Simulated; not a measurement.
Values are calculated unless marked as measured or tabulated.
Q: Coulomb parameter of the 4d shell of the silver ion Ag+ in the model configuration [Kr] 4d8.5 5s1.5, as a second difference U = [E(n + 0.5) + E(n - 0.5) - 2 E(n)] / (0.5)^2 with all orbitals relaxed. "Bare": the charge of the atom changes with n. "Screened": the 5s shell takes up the change at fixed total charge, which measures U(4d,4d) + U(5s,5s) - 2 U(4d,5s). Code: a radial shooting solver on a logarithmic mesh with Libxc functionals. Model: scalar-relativistic Kohn-Sham, BLYP, spin-unpolarised, spherical densities, point nucleus. Estimate both.

A: U(bare) = 13.080 eV, U(screened by 5s) = 2.391 eV, against the Slater integral F0(4d,4d) = 18.883 eV with frozen orbitals.

Run times: 5 timed runs behind this took 0.12 s of wall time each, on one thread (processor not recorded).
